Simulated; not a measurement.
Reactions of C2H6F2Sn (`C[CH](F)[SnH2][F]`).

Program: an electronic-structure code. Geometries: PBE0-D4/def2-TZVP. ΔE: electronic, gas phase. CCSD(T)/CBS is the MP2 limit (def2-TZVPP, def2-QZVPP) plus CCSD(T) − MP2 in def2-TZVPP, frozen cores. This one scheme is used for every species. Functionals use def2-TZVPP. Triplets are unrestricted, without spin–orbit coupling. def2 core potentials past Kr. For Sn outer-core shells are correlated without core-valence functions, which leaves a few kJ/mol of doubt a bond. One conformer a species, not always the lowest.

| reaction | ωB97M-V (kJ/mol) | HF/CBS(def2) (kJ/mol) | MP2/CBS(def2) (kJ/mol) |
| --- | --- | --- | --- |
| `C[CH](F)[SnH2][F]` + H₂S → `CC(F)S` + `[F][SnH3]` | 4 | -3 | 11 |
| `C[CH](F)[SnH2][F]` + `C#CBO` → `O[BH][SnH2][F]` + `C#CC(C)F` | 31 | 41 | 35 |
| `C[CH](F)[SnH2][F]` + `N=C=O` → `O=C=[N][SnH2][F]` + `CCF` | -84 | -121 | -89 |
| `C[CH](F)[SnH2][F]` → `FC[CH](F)[SnH3]` | 138 | 141 | 157 |
| `C[CH](F)[SnH2][F]` + H₂ → `[F][SnH3]` + `CCF` | -56 | -93 | -43 |
| `C[CH](F)[SnH2][F]` → `F[CH2][SnH2][F]` + `[CH2]` (triplet) | 453 | 296 | 464 |
| `C[CH](F)[SnH2][F]` + `C#CN` → `C#[C][SnH2][F]` + `CC(N)F` | -82 | -101 | -89 |
| `C[CH](F)[SnH2][F]` → `[CH3][SnH2][F]` + `[CH]F` | 344 | 292 | 371 |
| `C[CH](F)[SnH2][F]` → `[CH3][Sn]([CH3])([F])[F]` | -210 | -214 | -243 |
| `C[CH](F)[SnH2][F]` + H₂S → `[F][SnH2][SH]` + `CCF` | -100 | -121 | -104 |

Q: Give the CCSD(T)/CBS values in the same order. (Estimate.)

A: Computed: 11, 34, -87, 148, -49, 451, -88, 345, -227, -100 kJ/mol.

Largest T1 diagnostic: 0.018, for `N=C=O`.

Wall-clock times of runs on species here (2 to 11 atoms): PBE0-D4/def2-TZVPP single point (21 runs), 0.05 to 7 s each; wB97M-V/def2-TZVPP single point (21 runs), 0.15 to 20 s each; PBE0-D4/def2-TZVP relaxation (21 runs), 0.15 to 58 s each; PBE0-D4/def2-TZVP vibrational analysis (19 runs), 0.15 s to 4.3 min each. They ran on 2 to 4 threads of various AMD EPYC, Arm Neoverse and Intel Xeon processors (where recorded). Some hosts were shared, so the times are rough. The program was a development build.
